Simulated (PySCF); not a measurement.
## Two-photon absorption: `BN(C)C`, C₂H₈BN

Geometry:
```csv
atom,x (Å),y (Å),z (Å)
B1,-0.805,1.158,0.395
N2,-0.071,0.132,-0.190
C3,1.368,0.044,-0.111
C4,-0.675,-0.949,-0.934
H5,-2.010,1.155,0.282
H6,-0.224,2.028,1.003
H7,1.685,-0.894,0.380
H8,1.765,0.890,0.464
H9,1.825,0.057,-1.117
H10,-1.765,-0.827,-0.956
H11,-0.303,-0.975,-1.974
H12,-0.440,-1.927,-0.477
```

Computed, not measured: TDDFT B3LYP/aug-cc-pVDZ excited states, vertical, gas phase (PySCF). Geometry: PBE0-D3(BJ)/def2-SVP.

States above about 7.2 eV lie in this functional's continuum (it starts at minus the energy of the highest occupied orbital, well below the true ionisation energy for most functionals) and depend on the basis.

**Question.** How strongly do the lowest singlets absorb one photon, and two photons of half the energy?

**Answer.** δ for parallel linear polarisation; σ at the peak of a Lorentzian of half width 0.1 eV, single beam; Ω is circular over linear.
```
state  E (eV)      f  photon λ (nm)  δ (au)  σ (GM)     Ω              main
   S1    6.02  0.013            412     177    2.36  1.50  HOMO→LUMO+1 0.98
   S2    6.28  0.181            395    26.3    0.38  1.35    HOMO→LUMO 0.96
   S3    6.73  0.000            368      57    0.95  1.50  HOMO→LUMO+2 0.99
   S4    6.94  0.000            357     2.7    0.05  1.50  HOMO−1→LUMO 0.95
   S5    7.04  0.013            352    8.13    0.15  1.50  HOMO→LUMO+3 0.97
```

Among these, the strongest one-photon state is S2, the strongest two-photon state S1, with a dipole change of 6.3 D (relaxed, norm of the difference vector).

Time and hardware: the PySCF run behind this (12 atoms in its input) took 14 s of wall time on one thread of Arm Neoverse V1. The host was shared, so the time is rough.
